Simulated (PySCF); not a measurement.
C₄H₁₀SZn, singlet, geometry from GFN2-xTB (such geometries of metal compounds can be far from the true shape).

Input for PySCF:
```python
from pyscf import gto, scf, dft

mol = gto.Mole()
mol.atom = '''
    Zn   -0.286381    0.330632    0.656967
    C     0.317007   -1.349965   -0.393374
    C     0.074104   -2.709558    0.243951
    C    -0.454568   -1.222457   -1.701055
    C     1.803711   -1.133193   -0.646690
    H     0.421248   -3.494115   -0.433130
    H    -0.983417   -2.875499    0.435709
    H     0.615855   -2.811210    1.181270
    H    -1.516600   -1.417569   -1.556796
    H    -0.337819   -0.227241   -2.134145
    H    -0.076831   -1.945349   -2.428205
    H     1.994690   -0.139333   -1.054704
    H     2.384546   -1.253665    0.266485
    H     2.166109   -1.864321   -1.373556
    S    -0.357293    2.592587    0.073332
    H    -0.801201    3.118969    1.197779
'''
mol.basis = 'def2-sv(p)'
mol.charge = 0
mol.spin = 0
mol.verbose = 4
mol.max_memory = 1800
mol.build()

mf = dft.RKS(mol)
mf.xc = 'camb3lyp'
mf = mf.density_fit(auxbasis='def2-universal-jkfit')
mf.kernel()
```

### Question
What nuclear repulsion energy does PySCF with DF-CAMB3LYP/def2-SV(P) give?

### Answer
498.6437 Eh

### Question
What Mulliken (on the basis functions themselves) charges in atom order does DF-CAMB3LYP/def2-SV(P) give?

### Answer
Zn1 0.49, C2 -0.37, C3 -0.18, C4 -0.20, C5 -0.20, H6 0.07, H7 0.08, H8 0.08, H9 0.09, H10 0.10, H11 0.08, H12 0.10, H13 0.09, H14 0.08, S15 -0.45, H16 0.12

### Question
Predict the HOMO-LUMO gap from DF-CAMB3LYP/def2-SV(P).

### Answer
6.81 eV
